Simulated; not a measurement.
Nudged elastic band run: PtC32

The input (input.yaml):

```yaml
crystal:
  lattice:
    - [9.864, 0.0, 0.0]
    - [-4.932, 8.542475, 0.0]
    - [0.0, 0.0, 12.0]
  atoms:
    - { symbol: C, position: [-0.00112411, -0.00203713, 0.07913923] }
    - { symbol: C, position: [0.16561765, 0.08148731, 0.07958561] }
    - { symbol: C, position: [-0.00159161, 0.24759882, 0.08001094] }
    - { symbol: C, position: [0.16473263, 0.33060802, 0.08370478] }
    - { symbol: C, position: [-0.00145855, 0.49759459, 0.07827465] }
    - { symbol: C, position: [0.16482154, 0.58051419, 0.08286829] }
    - { symbol: C, position: [-0.0012529, 0.74775575, 0.07678105] }
    - { symbol: C, position: [0.16534343, 0.83118977, 0.07822244] }
    - { symbol: C, position: [0.24883267, -0.002039, 0.07911176] }
    - { symbol: C, position: [0.41520396, 0.0811775, 0.07997841] }
    - { symbol: C, position: [0.24867188, 0.24760071, 0.08279498] }
    - { symbol: C, position: [0.41561922, 0.33060997, 0.08367607] }
    - { symbol: C, position: [0.24593551, 0.49609534, 0.09011352] }
    - { symbol: C, position: [0.41417657, 0.57860971, 0.10449649] }
    - { symbol: C, position: [0.24870407, 0.74826413, 0.08285493] }
    - { symbol: C, position: [0.41423102, 0.8326704, 0.09013275] }
    - { symbol: C, position: [0.49851343, -0.00184138, 0.08372829] }
    - { symbol: C, position: [0.6654587, 0.0811727, 0.08286473] }
    - { symbol: C, position: [0.4989341, 0.24759622, 0.07997631] }
    - { symbol: C, position: [0.66530211, 0.33081687, 0.07915766] }
    - { symbol: C, position: [0.49989946, 0.4960944, 0.09010175] }
    - { symbol: C, position: [0.66542951, 0.58051361, 0.08287282] }
    - { symbol: C, position: [0.49993965, 0.75013641, 0.1045349] }
    - { symbol: C, position: [0.66818846, 0.83267651, 0.09014888] }
    - { symbol: C, position: [0.74939601, -0.00183394, 0.0837471] }
    - { symbol: C, position: [0.9157225, 0.08117924, 0.08000919] }
    - { symbol: C, position: [0.74852067, 0.24729648, 0.07965235] }
    - { symbol: C, position: [0.91525797, 0.3308192, 0.07918077] }
    - { symbol: C, position: [0.74879528, 0.4975947, 0.07826499] }
    - { symbol: C, position: [0.91538079, 0.58102662, 0.07680832] }
    - { symbol: C, position: [0.74930492, 0.74826669, 0.08288304] }
    - { symbol: C, position: [0.91559242, 0.83119131, 0.07824897] }
    - { symbol: Pt, position: [0.45698036, 0.66427348, 0.26773964] }
basis:
  ecutwfc: 420.0
kpoints:
  mp_grid: { grid: [2, 2, 1] }
hamiltonian:
  xc: pbe
scf:
  occupations: { method: gaussian, width: 0.05 }
  lower_state_search: "off"
neb:
  images: 5
  f_tol: 0.05
  initial_path: idpp
  max_iterations: 40
  final_atoms:
    - { symbol: C, position: [-0.00125291, -0.00224426, 0.07678105] }
    - { symbol: C, position: [0.16534342, 0.08118976, 0.07822244] }
    - { symbol: C, position: [-0.00112412, 0.24796286, 0.07913923] }
    - { symbol: C, position: [0.16561764, 0.3314873, 0.07958561] }
    - { symbol: C, position: [-0.00159162, 0.49759881, 0.08001094] }
    - { symbol: C, position: [0.16473262, 0.58060801, 0.08370478] }
    - { symbol: C, position: [-0.00145856, 0.74759458, 0.07827465] }
    - { symbol: C, position: [0.16482153, 0.83051418, 0.08286829] }
    - { symbol: C, position: [0.24870406, -0.00173588, 0.08285493] }
    - { symbol: C, position: [0.41423101, 0.08267039, 0.09013275] }
    - { symbol: C, position: [0.24883266, 0.24796099, 0.07911176] }
    - { symbol: C, position: [0.41520395, 0.33117749, 0.07997841] }
    - { symbol: C, position: [0.24867187, 0.4976007, 0.08279498] }
    - { symbol: C, position: [0.41561921, 0.58060996, 0.08367607] }
    - { symbol: C, position: [0.2459355, 0.74609533, 0.09011352] }
    - { symbol: C, position: [0.41417656, 0.8286097, 0.10449649] }
    - { symbol: C, position: [0.49993964, 0.0001364, 0.1045349] }
    - { symbol: C, position: [0.66818845, 0.0826765, 0.09014888] }
    - { symbol: C, position: [0.49851342, 0.24815861, 0.08372829] }
    - { symbol: C, position: [0.66545869, 0.33117269, 0.08286473] }
    - { symbol: C, position: [0.49893409, 0.49759621, 0.07997631] }
    - { symbol: C, position: [0.6653021, 0.58081686, 0.07915766] }
    - { symbol: C, position: [0.49989945, 0.74609439, 0.09010175] }
    - { symbol: C, position: [0.6654295, 0.8305136, 0.08287282] }
    - { symbol: C, position: [0.74930491, -0.00173332, 0.08288304] }
    - { symbol: C, position: [0.91559241, 0.0811913, 0.07824897] }
    - { symbol: C, position: [0.749396, 0.24816605, 0.0837471] }
    - { symbol: C, position: [0.91572249, 0.33117923, 0.08000919] }
    - { symbol: C, position: [0.74852066, 0.49729647, 0.07965235] }
    - { symbol: C, position: [0.91525796, 0.58081919, 0.07918077] }
    - { symbol: C, position: [0.74879527, 0.74759469, 0.07826499] }
    - { symbol: C, position: [0.91538078, 0.83102661, 0.07680832] }
    - { symbol: Pt, position: [0.45698035, 0.91427347, 0.26773964] }
  order_check: true
```

Command:

```bash
$ dft run input.yaml --threads 2 --pin off --max-ram 5120MiB --backend cpu --events-out ev --progress --plain --runs-dir out
```

Output, in part (warnings, iteration lines):

```
NEB end point (image 0): max|allowed force component| = 2.655e-3 eV/Å (the criterion of neb.relax_end_points is 1.000e-2)
NEB end point (image 6): max|allowed force component| = 2.650e-3 eV/Å (the criterion of neb.relax_end_points is 1.000e-2)
NEB iter   1: max|band force component| = 2.100e0 eV/Å  barrier→ = 0.7362 eV  barrier← = 0.7362 eV  Δτ_max = 0.2000 Å  (63 SCF iters)
NEB iter   2: max|band force component| = 8.314e-1 eV/Å  barrier→ = 0.1658 eV  barrier← = 0.1658 eV  Δτ_max = 0.1871 Å  (45 SCF iters)
NEB iter   3: max|band force component| = 4.189e0 eV/Å  barrier→ = 0.3002 eV  barrier← = 0.3002 eV  Δτ_max = 0.0902 Å  (42 SCF iters)
NEB iter   4: max|band force component| = 6.657e-1 eV/Å  barrier→ = 0.1112 eV  barrier← = 0.1112 eV  Δτ_max = 0.0262 Å  (39 SCF iters)
NEB iter   5: max|band force component| = 2.748e-1 eV/Å  barrier→ = 0.1093 eV  barrier← = 0.1093 eV  CI = image 2  Δτ_max = 0.1799 Å  (36 SCF iters)
NEB iter   6: max|band force component| = 1.960e-1 eV/Å  barrier→ = 0.1515 eV  barrier← = 0.1515 eV  CI = image 2  Δτ_max = 0.0337 Å  (42 SCF iters)
NEB iter   7: max|band force component| = 6.483e-2 eV/Å  barrier→ = 0.1502 eV  barrier← = 0.1502 eV  CI = image 2  Δτ_max = 0.0120 Å  (35 SCF iters)
NEB iter   8: max|band force component| = 1.848e-2 eV/Å  barrier→ = 0.1501 eV  barrier← = 0.1501 eV  CI = image 2  CI's point: of a kind that is not told: the force calls were inconclusive, a negative curvature could not be distinguished from the path's own, the only one lies far off the path, or fixed occupations may fill a level only in part  Δτ_max = 0.0000 Å  (323 SCF iters)
```

The run converged. The profile has 2 maxima (images 2, 5) with wells between them (image 3): this band takes more than one step, which may be the mechanism or a detour left from its start path. By the program's own check the climbing image is of a kind that is not told: the force calls were inconclusive, a negative curvature could not be distinguished from the path's own, the only one lies far off the path, or fixed occupations may fill a level only in part (lowest curvatures found: -1.96 and 0.81 eV/Å²). Limits of this set-up: slab without dipole correction, a typed lattice constant that wasn't relaxed here.

Final band (atoms are numbered from 1 in the order of the input):

```tsv
image	path coordinate (Å)	energy (eV)	C14–Pt33 (Å)	C23–Pt33 (Å)	C16–Pt33 (Å)
0	0.00	0.000	2.09	2.09	2.86
1	0.33	0.068	2.21	2.04	2.65
2	0.66	0.150	2.42	2.03	2.42
3	1.14	0.018	2.76	2.06	2.13
4	1.63	0.071	3.06	2.21	2.04
5	2.11	0.124	3.41	2.54	2.03
6	2.60	0.000	3.81	2.86	2.09
```

Run time: 19 min on 2 threads of Arm Neoverse V1, on a shared host, peak memory 3 GiB.
